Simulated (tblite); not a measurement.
C5H5NO2Si.
Geometry (GFN2-xTB, Å), atoms numbered from 1 in this order:
```xyz
14
C5H5NO2Si angstrom
C      3.7883    0.1662    0.6088
C      2.6515    0.4888    0.3871
C      1.3360    0.9013    0.1330
C      0.2977    0.0410    0.0592
C      0.5168   -1.3485    0.2370
N      0.6818   -2.4749    0.3756
O     -0.9494    0.4749   -0.1871
Si    -2.3761   -0.3431   -0.2538
O     -3.4391    0.7797   -0.7097
H      4.7771   -0.1257    0.8006
H      1.1620    1.9597   -0.0066
H     -2.6501   -0.8740    1.0782
H     -2.3824   -1.3190   -1.3271
H     -3.4148    1.6732   -0.3771
```

Method: GFN2-xTB as coded in tblite; computed harmonic values from a numerical Hessian at the method's own geometry, unscaled. Against measured fundamentals such values can be off by several per cent, at times by over 20. Modes of hydrogen on silicon can be 10 to 20 % off. One conformer, not necessarily the lowest.

Harmonic wavenumbers (cm⁻¹): 38.9, 59.5, 77.7, 96.0, 149.8, 157.0, 199.2, 274.0, 280.6, 309.4, 400.0, 430.7, 563.4, 600.8, 609.8, 615.1, 636.6, 649.3, 737.8, 760.5, 796.4, 797.6, 818.3, 882.1, 939.9, 1061.7, 1230.9, 1299.8, 1597.1, 2241.9, 2285.3, 2364.7, 2373.2, 3066.9, 3399.3, 3664.5.

A = 3427, B = 704.9, C = 589.3 MHz; mass 139.009 u (most abundant isotopes); point group C1, symmetry number 1.

Question: What is the zero-point energy?

Answer: Half the sum of the wavenumbers: 18233 cm⁻¹ = 52.13 kcal/mol.

Question: Give the ideal-gas entropy at 350 K and 1 bar in the rigid-rotor, harmonic-oscillator model (classical rotation).

Answer: Translation 41.52, rotation 30.28, vibration 40.61: S = 112.4 cal/(mol K).

Question: And Cp and H(350 K) − H(0)?

Answer: Cp = 44.36 cal/(mol K), of which vibrations give 36.41 (their classical limit is 36 R = 71.5); H(350 K) − H(0) = 9.87 kcal/mol without the zero-point energy, 7.08 from vibrations.

Question: Blend soft modes into free rotors: weight 1/[1 + (100 cm⁻¹/ν̃)⁴] for the oscillator and the rest for a rotor with moment μB/(μ + B), μ = h/(8π²ν), B = 10⁻⁴⁴ kg m². What vibrational entropy results?

Answer: 36.59 cal/(mol K) in place of 40.61, which changes −T·S at 350 K by +1.41 kcal/mol.

Question: What must be added to the electronic energy to get the Gibbs energy at 350 K and 1 bar?

Answer: ZPE + [H(350 K) − H(0)] − T·S = 52.13 + 9.87 − 39.34 = 22.66 kcal/mol.

Hindered rotation and anharmonicity are outside this model. Other conformers, if any are populated, would add a mixing term that is left out. The structure is chiral; the term R ln 2 for an equal mix with its mirror image is left out.

The GFN2-xTB harmonic vibrations run behind this (14 atoms in its input) took 0.4 s of wall time on one thread of Arm Neoverse V2. The host was shared, so the time is rough.
